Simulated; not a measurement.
All-electron atom: Np3+ in [Rn] 5f4.

Method: scalar-relativistic Kohn-Sham, PBE, spin-unpolarised, spherical densities, point nucleus; computed with a radial shooting solver on a logarithmic mesh with Libxc functionals.

Energy parts (eV):
part                       energy
total                  -782761.40
kinetic                 926273.44
electron-nucleus      -1984549.38
Hartree                 288591.33
exchange-correlation    -13076.78

Orbitals (lengths in bohr, moments of r in powers of bohr; <r^-3> diverges for s and p1/2; r(90%) holds 90 % of the orbital's charge):
[
 {"orbital": "1s", "occ.": "2", "eigenvalue (eV)": "-119253.4", "<r>": "0.01341", "<r^2>": "0.0002532", "<r^-3>": "-", "r(90%)": "0.0249"},
 {"orbital": "2s", "occ.": "2", "eigenvalue (eV)": "-22409.17", "<r>": "0.05633", "<r^2>": "0.003780", "<r^-3>": "-", "r(90%)": "0.0881"},
 {"orbital": "2p", "occ.": "6", "eigenvalue (eV)": "-18534.91", "<r>": "0.05269", "<r^2>": "0.003405", "<r^-3>": "49780", "r(90%)": "0.0862"},
 {"orbital": "3s", "occ.": "2", "eigenvalue (eV)": "-5696.196", "<r>": "0.1454", "<r^2>": "0.02422", "<r^-3>": "-", "r(90%)": "0.214"},
 {"orbital": "3p", "occ.": "6", "eigenvalue (eV)": "-4624.308", "<r>": "0.1500", "<r^2>": "0.02611", "<r^-3>": "12130", "r(90%)": "0.224"},
 {"orbital": "3d", "occ.": "10", "eigenvalue (eV)": "-3713.871", "<r>": "0.1365", "<r^2>": "0.02176", "<r^-3>": "1333", "r(90%)": "0.211"},
 {"orbital": "4s", "occ.": "2", "eigenvalue (eV)": "-1479.169", "<r>": "0.3145", "<r^2>": "0.1116", "<r^-3>": "-", "r(90%)": "0.450"},
 {"orbital": "4p", "occ.": "6", "eigenvalue (eV)": "-1129.418", "<r>": "0.3394", "<r^2>": "0.1307", "<r^-3>": "3207", "r(90%)": "0.490"},
 {"orbital": "4d", "occ.": "10", "eigenvalue (eV)": "-783.9990", "<r>": "0.3520", "<r^2>": "0.1425", "<r^-3>": "322.0", "r(90%)": "0.520"},
 {"orbital": "4f", "occ.": "14", "eigenvalue (eV)": "-419.8185", "<r>": "0.3473", "<r^2>": "0.1411", "<r^-3>": "72.27", "r(90%)": "0.537"},
 {"orbital": "5s", "occ.": "2", "eigenvalue (eV)": "-348.9774", "<r>": "0.6526", "<r^2>": "0.4757", "<r^-3>": "-", "r(90%)": "0.920"},
 {"orbital": "5p", "occ.": "6", "eigenvalue (eV)": "-240.3435", "<r>": "0.7355", "<r^2>": "0.6068", "<r^-3>": "767.6", "r(90%)": "1.05"},
 {"orbital": "5d", "occ.": "10", "eigenvalue (eV)": "-127.6545", "<r>": "0.8616", "<r^2>": "0.8428", "<r^-3>": "63.05", "r(90%)": "1.25"},
 {"orbital": "5f", "occ.": "4", "eigenvalue (eV)": "-27.0694", "<r>": "1.347", "<r^2>": "2.199", "<r^-3>": "6.422", "r(90%)": "2.15"},
 {"orbital": "6s", "occ.": "2", "eigenvalue (eV)": "-72.9612", "<r>": "1.430", "<r^2>": "2.282", "<r^-3>": "-", "r(90%)": "2.03"},
 {"orbital": "6p", "occ.": "6", "eigenvalue (eV)": "-46.6543", "<r>": "1.746", "<r^2>": "3.411", "<r^-3>": "127.2", "r(90%)": "2.50"}
]

The highest occupied level is 5f at -27.069 eV. For comparison, the ionisation energy in NIST's Atomic Spectra Database is 33.8 eV (semi-empirical). In exact Kohn-Sham theory the highest level is minus the ionisation energy, but local and semilocal functionals leave it too shallow, through self-interaction and a potential that decays too fast; potentials with the right tail come closer. The density falls to 0.001 e/bohr^3 at r = 3.56 bohr. Summed over all electrons, <r^2> = 51.71 bohr^2, which gives a Langevin (diamagnetic) susceptibility term of -41 x 10^-6 cm^3/mol.

Beside tabulated values, note that spin-unpolarised runs miss the spin-polarisation part of the exchange energy of open shells, and scalar-relativistic runs lack spin-orbit coupling.

The calculation behind this took 0.23 s on one thread of Intel Xeon Platinum 8488C. The host was shared with other jobs.
